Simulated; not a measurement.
`NB[SiH2][SeH]` + `[CH3][AlH2]` → `[AlH2][CH2][SiH2][SeH]` + `BN`  (formal exchange of groups at the Si–B bond)

Calculated with an electronic-structure code (gas phase, PBE0-D4/def2-TZVP geometries, no zero-point term in ΔE). CCSD(T)/CBS adds triple-zeta CCSD(T) − MP2 to the extrapolated MP2 energy (def2 sets, frozen cores). This one scheme is used for every species. DFT in def2-TZVPP. For Se outer-core shells are correlated without core-valence functions, which leaves a few kJ/mol of doubt a bond. Scalar relativity is left out up to krypton. One conformer a species, not always the lowest. Close contacts that the SMILES don't draw, and that count in the energies: Se···Al 2.70 Å in `[AlH2][CH2][SiH2][SeH]`.

`NB[SiH2][SeH]`:

Cartesian coordinates in Å:
```
N 1.375 1.104 0.461
B 0.068 0.704 0.688
Si -0.556 -1.116 0.100
Se -2.047 -0.884 -1.632
H 1.721 2.018 0.708
H 2.075 0.515 0.040
H -0.682 1.482 1.203
H -1.352 -1.840 1.128
H 0.569 -2.008 -0.314
H -1.170 0.024 -2.382
```

`[CH3][AlH2]`:

```xyz
7

C    -0.717   -0.086    0.529
Al    0.850    0.131   -0.613
H    -1.492    0.657    0.325
H    -1.168   -1.069    0.350
H    -0.468   -0.045    1.593
H     0.712    0.763   -2.065
H     2.283   -0.351   -0.120
```

`[AlH2][CH2][SiH2][SeH]`:

Z-matrix (Å, degrees):
```
Al
Si 1 2.899
Se 1 2.705 2 49.7
C 1 2.010 2 38.7 3 -158.2
H 1 1.590 2 130.1 3 -72.0
H 1 1.592 2 105.4 3 89.7
H 2 1.483 1 107.0 3 -94.0
H 2 1.486 1 142.5 3 78.1
H 3 1.471 1 92.1 2 -92.0
H 4 1.093 1 110.3 2 116.5
H 4 1.092 1 114.6 2 -119.5
```

`BN`:

```xyz
6

B     0.485    0.168   -0.450
N    -0.499   -0.173    0.463
H     0.255    1.018   -1.261
H     1.540   -0.397   -0.405
H    -0.375   -0.877    1.170
H    -1.407    0.260    0.482
```

CCSD(T)/CBS gives -0.69 eV.

Another level gave -0.68 eV. Which?
A. HF/def2-TZVPP
B. PBE/def2-TZVPP
C. MP2/def2-TZVPP
D. r2SCAN/def2-TZVPP

D. r2SCAN -0.68, HF/def2-TZVPP -0.49, PBE -0.58, MP2/def2-TZVPP -0.76 eV.

Largest T1 diagnostic among the species: 0.012.

The D4 term adds −0.10 eV with B3LYP and −0.05 eV with PBE0; it sums over pairs of atoms, weighted by their polarisabilities, and B3LYP, whose exchange is more repulsive, gets the larger term. In def2-TZVPP, CCSD(T) changes the Hartree–Fock value by −0.18 eV (the triples alone add −0.03 eV) and MP2 changes it by −0.27 eV.

B3LYP here is the variant with VWN-RPA as its local correlation; programs differ in this.

CCSD(T)/CBS has its own doubt, a few kJ/mol and more with outer-core shells, so smaller differences from it don't rank the levels.

Wall-clock times of runs on species here (6 to 11 atoms): PBE0-D4/def2-TZVPP single point (4 runs), 0.65 to 3.2 s each; PBE0-D4/def2-TZVP relaxation (4 runs), 3.3 to 55 s each; PBE0-D4/def2-TZVP vibrational analysis (3 runs), 9 s to 3.2 min each; CCSD(T)/def2-TZVPP single point (4 runs), 2.1 s to 2.3 min each. They ran on 2 to 4 threads of AMD EPYC 7R13 or Arm Neoverse V1 (where recorded). Some hosts were shared, so the times are rough. The program was a development build.
